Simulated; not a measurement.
Species: Pa III. Configuration: [Rn] 5f2 6d1 (the NIST ground configuration). Method: Dirac Kohn-Sham, BLYP, spin-unpolarised, spherical densities, finite nucleus; open shells fill j = l - 1/2 first; Fermi nuclear charge, rms radius 5.6995 fm; computed with a radial shooting solver on a logarithmic mesh with Libxc functionals.

Spin-orbit splittings of the eigenvalues, e(l+1/2) - e(l-1/2), with zeta = 2 splitting/(2l+1) and mean radii in bohr:

shell	occ.	splitting (eV)	zeta (eV)	<r> j=l-1/2	<r> j=l+1/2
2p	6	3626	2417	0.04660	0.05669
3p	6	832.9	555.3	0.1406	0.1588
3d	10	170.0	68.01	0.1370	0.1424
4p	6	215.9	143.9	0.3242	0.3605
4d	10	39.84	15.93	0.3579	0.3689
4f	14	10.27	2.934	0.3597	0.3652
5p	6	50.29	33.53	0.7116	0.7910
5d	10	7.410	2.964	0.8918	0.9204
5f	2	0.7146	0.2042	1.538	1.584
6p	6	8.215	5.476	1.693	1.923
6d	1	0.6189	0.2476	2.784	2.891

The run behind this took 0.17 s on one thread (processor not recorded).
